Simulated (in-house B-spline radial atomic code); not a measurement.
How numerical settings move a run on Mc+, [Rn] 5f14 6d10 7s2 7p2. Computed with a B-spline radial code for spherical atoms: Dirac-Kohn-Sham LDA VWN5, spherical fractional occupations, Fermi nucleus of rms radius 6.10357 fm.

Command:
```bash
python run_scf.py task.json out
```
Settings of the sound reference run:
```
Z                115
electrons        114
configuration    [Rn] 5f14 6d10 7s2 7p2
hamiltonian      dirac
method           lda,vwn
spin_polarised   False
nucleus          fermi
rms_radius       6.103573
mass_number      290
atomic_mass      290.1962
speed_of_light   137.036
knot_spacing     0.22
spline_order     8
gauss_points     12
box_radius       35.29
max_iterations   70
damping          0.5
damped_steps     3
diis_vectors     10
tolerance        1e-08
start            Thomas-Fermi
```

Run time, properties included: 2 s on 1 thread of Arm Neoverse V1, on a shared host.

It converges in 10 iterations to -50954.750409 hartree, with 7p3/2 at -9.78478 eV. The other runs change the listed settings, some to values that make no sense; their results aren't properties of the atom or ion. Radii are in bohr (the nuclear one in fm), a minus after a letter asks for a j subshell, and «unchanged» means within 1e-8 hartree. The run stops when the residual is below 10 × tolerance × max(1, Z/10), or a noise floor if that is larger, and the energy moves by less than 1e-8 × √|E| hartree; so very loose and very tight tolerances often act alike.

```tsv
changed settings	outcome
box_radius = 1.41	converged in 9 iterations, energy +1.28e+02 hartree from the reference, 7p3/2 level +5.8e+02 eV (the program warns: 7p3/2 has a positive eigenvalue: unbound, held by the box; 6p1/2 has a positive eigenvalue: unbound, held by the box)
box_radius = 3.53	converged in 10 iterations, energy +9.65e-01 hartree from the reference, 7p3/2 level +1.5e+01 eV (the program warns: 7p3/2 has a positive eigenvalue: unbound, held by the box; 6s1/2 reaches the box edge)
max_iterations = 2	not converged after 2 iterations, last residual 4.7e-01, last energy +1.07e+00 hartree from the reference
box_radius = 10.59	converged in 10 iterations, energy +4.64e-05 hartree from the reference, 7p3/2 level +3.7e-03 eV (the program warns: 7p3/2 reaches the box edge; 7p1/2 reaches the box edge)
max_iterations = 5	not converged after 5 iterations, last residual 1.4e-02, last energy +8.00e-04 hartree from the reference
method = hf, speed_of_light = 86.27787	stopped with error: Z/c is past the critical charge
electrons = 117, configuration = [Rn] 5f14 6d10 7s2 7p2 8s3, max_iterations = 60	stopped with error: shell 8s holds at most 2 electrons
box_radius = 2.12	converged in 9 iterations, energy +1.76e+01 hartree from the reference, 7p3/2 level +1.3e+02 eV (the program warns: 7p3/2 has a positive eigenvalue: unbound, held by the box; 6d3/2 has a positive eigenvalue: unbound, held by the box)
knot_spacing = 0.55, box_radius = 70.58, max_iterations = 50, damped_steps = 1, start = bare nucleus	stopped with error: index 4 is out of bounds for axis 0 with size 4
tolerance = 1e-13	converged in 11 iterations, energy unchanged, 7p3/2 level +8.2e-06 eV
gauss_points = 4, box_radius = 10.59, first_knot = 0.00261, max_iterations = 60, damping = 0.8	converged in 10 iterations, energy +3.24e+03 hartree from the reference, 7p3/2 level -4.1e-01 eV (the program warns: 7p3/2 reaches the box edge; 7s1/2 reaches the box edge)
box_radius = 141.16	converged in 10 iterations, energy unchanged
max_iterations = 8	not converged after 8 iterations, last residual 1.5e-04, last energy +8.08e-07 hartree from the reference
box_radius = 7.06	converged in 10 iterations, energy +6.32e-03 hartree from the reference, 7p3/2 level +2.7e-01 eV (the program warns: 7p3/2 reaches the box edge; 6d3/2 reaches the box edge)
```

**Question.** What happens with tolerance = 1e-06?

**Answer.** Converged in 9 iterations, energy unchanged, 7p3/2 level +2.7e-04 eV.

**Question.** What happens with knot_spacing = 1.4, box_radius = 1.41, max_iterations = 12, damped_steps = 1?

**Answer.** Converged in 8 iterations, energy +1.71e+02 hartree from the reference, 7p3/2 level +5.9e+02 eV (the program warns: 7p3/2 has a positive eigenvalue: unbound, held by the box; 6p1/2 has a positive eigenvalue: unbound, held by the box).

**Question.** What happens with electrons = 115, configuration = [Rn] 5f14 6d10 7s2 7p2 8s-1, max_iterations = 100?

**Answer.** Stopped with error: j subshells need the Dirac Hamiltonian and l > 0.

**Question.** What happens with box_radius = 5.29?

**Answer.** Converged in 10 iterations, energy +6.59e-02 hartree from the reference, 7p3/2 level +1.9e+00 eV (the program warns: 7p3/2 reaches the box edge; 6d3/2 reaches the box edge).
